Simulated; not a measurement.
A set of 12 reactions (substitution), with CCSD(T)/CBS values in kJ/mol:

| reaction | ΔE |
| --- | --- |
| `CC(C)(O)F` + `N[SiH](N)O` → `CN[SiH](N)O` + `CC(O)F` | 65.2 |
| `C=CC(F)Cl` + CH₃OH → `C=CC(Cl)OC` + H–F | -32.7 |
| `CSC[SiH2]O` + NH₃ → `NC[SiH2]O` + CH₃SH | 50.3 |
| `CC(F)[SiH2]F` + H₂S → `F[SiH2]C(F)S` + CH₄ | 1.9 |
| `OCC(F)[SiH3]` + `[SiH3]CS` → `OCSC[SiH3]` + `FC[SiH3]` | 11.4 |
| `FC(F)[C@H](F)[C@@H](F)C(F)(F)F` + H–F → `FC(F)C(F)C(F)(F)F` + `FCF` | 40.0 |
| `C[C@H]1C[C@@H]1C` + `CB(O)Br` → `COB(C)Br` + `CC1CC1` | 60.2 |
| `CC(=N)CF` + H₂Se → `CC(=N)C[SeH]` + H–F | -45.0 |
| `CC(=O)N(C)C` + `[OH][SnH3]` → `CC(=O)[O][SnH3]` + `CNC` | -16.9 |
| `C=C(Cl)CC` + `N[SiH3]` → `CCN[SiH3]` + `C=CCl` | 52.7 |
| `C=C[CH2][GaH2]` + HI → `C=CCI` + `[GaH3]` | 42.6 |
| `CN(C)P` + `[NH2][Al]([OH])[OH]` → `C[NH][Al]([OH])[OH]` + `CNP` | 26.8 |

Isolated molecules relaxed with PBE0-D4/def2-TZVP; ΔE leaves out vibrations. CCSD(T)/CBS adds triple-zeta CCSD(T) − MP2 to the extrapolated MP2 energy (def2 sets, frozen cores). This one scheme is used for every species. Functionals use def2-TZVPP. B3LYP here is the variant with VWN-RPA as its local correlation; programs differ in this. Elements past krypton have def2 core potentials. For Br, Ga, I, Se, Sn outer-core shells are correlated without core-valence functions, which leaves a few kJ/mol of doubt a bond. Scalar relativity is left out up to krypton. Each species was taken in one conformer, which may not be the lowest. Close contacts that the SMILES don't draw, and that count in the energies: Sn···O 2.65 Å in `CC(=O)[O][SnH3]`.

Question: Give the mean, mean absolute and largest difference (level minus CCSD(T)/CBS, kJ/mol) for: PBE-D4, ωB97X-V, ωB97M-V, B2PLYP, r2SCAN, PBE0, B3LYP, CCSD/def2-TZVPP, CCSD(T)/def2-TZVPP, HF/def2-QZVPP, SCS-MP2/def2-QZVPP, HF/CBS(def2), MP2/CBS(def2), CCSD/CBS(def2). (Estimate.)

Answer: The calculation gave: 
| level | mean | mean absolute | largest |
| --- | --- | --- | --- |
| PBE-D4 | -2.1 | 6.0 | -13.8 |
| ωB97X-V | -0.8 | 6.2 | 19.2 |
| ωB97M-V | 0.1 | 4.3 | 15.2 |
| B2PLYP | -2.2 | 6.3 | -15.4 |
| r2SCAN | 0.3 | 5.5 | 19.5 |
| PBE0 | -1.2 | 6.2 | 16.2 |
| B3LYP | -3.6 | 11.0 | 26.2 |
| CCSD/def2-TZVPP | -0.4 | 4.6 | -8.9 |
| CCSD(T)/def2-TZVPP | -0.3 | 2.3 | -5.2 |
| HF/def2-QZVPP | -4.7 | 17.3 | 35.1 |
| SCS-MP2/def2-QZVPP | -1.4 | 2.0 | -7.9 |
| HF/CBS(def2) | -4.8 | 17.4 | 35.1 |
| MP2/CBS(def2) | 0.8 | 5.8 | -15.0 |
| CCSD/CBS(def2) | -0.1 | 2.4 | 4.2 |

The largest T1 diagnostic in the set is 0.016, for `CC(=O)[O][SnH3]` (customary mark 0.02).

CCSD(T)/CBS is a level of theory with its own doubt, and the functionals carry their triple-zeta basis error, so these figures describe this set and don't rank the functionals.

Wall times of runs on species here (2 to 15 atoms): PBE-D4/def2-TZVPP single point (46 runs), 0.2 to 11 s each on 2 to 5 threads, plus one NVIDIA H100 GPU for 4 of the runs; B97M-V/def2-TZVPP single point (38 runs), 0.45 to 21 s each on 2 to 5 threads, plus one NVIDIA H100 GPU for 3 of the runs; MP2/def2-QZVPP single point (32 runs), 3.8 to 56 s each on 2 to 5 threads, plus one NVIDIA H100 GPU for 4 of the runs; PBE0-D4/def2-TZVP vibrational analysis (38 runs), 1.2 s to 5.4 min each on 2 to 5 threads, plus one NVIDIA H100 GPU for 3 of the runs. They ran on various AMD EPYC, Arm Neoverse and Intel Xeon processors (where recorded). Some hosts and some GPUs were shared, and the program was a development build.
